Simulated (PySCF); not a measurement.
Results of a calculation; reference values are marked as such.
A vibrational averaging run on Maleic Anhydride, C₄H₂O₃, SMILES O=C1C=CC(=O)O1. A sound run at B3LYP/pcSseg-1 gave B0 = 6812, 2442, 1798 MHz, harmonic ZPE 12180 cm⁻¹, lowest mode 168 cm⁻¹ and averaged shieldings -194.14, 5.89, 32.83, 32.83, 5.89, -194.14, 1.68, 24.35, 24.35 ppm.

Input of the run in question:

```
{"job": {"xc": "B3LYP", "basis": "pcSseg-1", "grid": 2, "temperatures": [200, 298.15], "hess_step": 0.0001, "kind": "iso"}, "charge": 0, "multiplicity": 1}
O     -2.207248    -1.037391     0.444203
C     -1.111943    -0.610838     0.249485
C     -0.663205     0.788322    -0.006449
C      0.658650     0.779639    -0.165910
C      1.137193    -0.625676    -0.021917
O      2.241719    -1.066755    -0.092767
O      0.021144    -1.421440     0.228213
H     -1.359229     1.617935    -0.041209
H      1.337164     1.600179    -0.366511
```

Command: OMP_NUM_THREADS=1 python ens_run.py task.json out

Output:

```
parent
  Be/MHz 6859.616 2456.182 1808.591
  B0/MHz 6811.8 2442.27 1797.675
  ZPE/cm-1 12187.5
  <sigma>(0 K)/ppm -194.117 5.893 32.831 32.825 5.895 -194.118 1.698 24.354 24.353
2H at atom 7
  Be/MHz 6467.706 2433.695 1768.308
  B0/MHz 6424.09 2419.894 1757.718
  ZPE/cm-1 11486.8
  <sigma>(0 K)/ppm -194.131 5.899 33.197 32.962 5.869 -194.229 1.799 24.442 24.354
```

Question: What is doubtful here, and how much did it matter?

Answer: The setting at fault: Hessian step far outside the useful range. The isotope effects on the shieldings at 0 K read -15, 6, 366, 137, -26, -111, 101, 88, 0 ppb against -16, 6, 366, 137, -26, -109, 101, 88, 0 ppb in the sound run, and B0 − Be of the smallest constant -10.9 against -10.9 MHz.

Run time: the calculation behind this (9 atoms in its input) took 25 min on one thread of Arm Neoverse V1, with a peak memory of 0.67 GiB. The host was shared with other jobs, which can slow a run.
